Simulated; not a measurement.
Correlation energies of CH₅B₂FO by basis set

```
atom    x (Å)    y (Å)    z (Å)
  B1  -0.9012  -0.3389  -0.4607
  C2   0.1610   0.6760   0.0497
  B3   0.9365  -0.5915   0.3912
  O4   0.3264   1.9279   0.2541
  F5  -2.0903  -0.4998   0.1847
  H6  -0.8366  -0.5223  -1.6516
  H7  -0.0308  -1.4100  -0.0358
  H8   1.0535  -0.7335   1.5816
  H9   1.8437  -0.9421  -0.3138
 H10  -0.4622   2.4343   0.0005
```

Charge 0, multiplicity 1. The bonds changed during the relaxation, so this is another structure than the one it started from. The structure was optimised at the PBE0-D4/def2-TZVP level. It is one conformer, not always the lowest. Frozen core, restricted reference, the Gaussian-basis code of the program. CBS rows extrapolate triple and quadruple zeta; past MP2 they add the triple-zeta difference.

```
     basis     HF (Eh)  MP2 corr.  CCSD corr.       (T)  CCSD(T) total
  def2-SVP  -264.21292   -0.68367    -0.72784         ?              ?
def2-TZVPP  -264.52861   -0.86471    -0.89961  -0.03374     -265.46196
def2-QZVPP  -264.54067          ?           –         –              –
 CBS(def2)           ?          ?    -1.01622     as TZ              ?
```

Problem. Fill in the withheld values. (An estimate is asked.)

Solution. The calculation gave: def2-SVP (T): -0.01978; def2-SVP CCSD(T) total: -264.96054; def2-QZVPP MP2 corr.: -0.93170; CBS(def2) HF (Eh): -264.54233; CBS(def2) MP2 corr.: -0.98133; CBS(def2) CCSD(T) total: -265.59229.

Wall times of runs on this molecule (10 atoms): PBE0-D4/def2-SVP single point, 1.2 s; PBE0-D4/def2-TZVPP single point, 2.8 s; PBE0-D4/def2-QZVPP single point, 8 s; MP2/def2-QZVPP single point, 23 s; CCSD(T)/def2-TZVPP single point, 2.2 min; PBE0-D4/def2-TZVP vibrational analysis, 2.3 min. They ran on 2 threads of Arm Neoverse V2. The hosts were shared, so the times are rough. The program was a development build.
